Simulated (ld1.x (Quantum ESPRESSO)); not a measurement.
# Building the TM potential for Au (PBE, scalar-relativistic).

gold (Au), norm-conserving Troullier–Martins (Kleinman–Bylander form), made with ld1.x (Quantum ESPRESSO) 7.5 (PBE, scalar-relativistic). Core [Kr] 4d10 4f14 5s2, reference 5p6 5d10 6s1 6p0. Waves: 6s (bound): rc 2.15 bohr; 5p (bound): rc 1.05 bohr; 5d (bound): rc 1.30 bohr. Local part: all-electron potential smoothed inside 0.90 bohr (lloc = -2). Core correction: none.

All-electron outer shells of the reference configuration (PBE, scalar-relativistic, ld1.x):

```csv
shell,level (eV),outermost node (bohr),outermost maximum (bohr)
5s,-108.37,0.48,0.84
4f,-81.12,–,0.37
5p,-59.78,0.52,0.96
5d,-6.88,0.56,1.21
6s,-5.76,1.11,2.32
6p,-0.77,1.32,3.64
```

Task: Does the generator finish with these settings?

Result: Yes, a potential is produced.

Task: Estimate the cutoffs (Ry, on a coarse ladder) from which the occupation-weighted sum of valence levels, in a spherical-Bessel basis at the reference potential, stays within 10 and 1 mRy of its value at 400 Ry.

Result: 140 Ry and 230 Ry.

Task: Does the potential have ghost states?

Result: Ghost state, extra bound levels that the all-electron valence spectrum of the same l lacks: s at -266.7 eV. A true bound ghost makes a file unfit for plane-wave use. The logarithmic derivative shows an extra or strongly shifted pseudo pole above the reference energy (s near 1.32 Ry).

Task: Which valence shell sets the plane-wave cutoff?

Result: 5p: its level needs 160 Ry to come within 1 mRy, against 55 Ry for 5d.

Its largest configuration-test error is +62 meV (5p6 5d9 6s1 6p1). 1 of 7 tests not solved or not reliable. Not counted: 5p5 5d10 6s1 6p0 (solver errors, printed error -5.1 eV).

The calculation behind this took 3.3 s on one thread (processor not recorded).
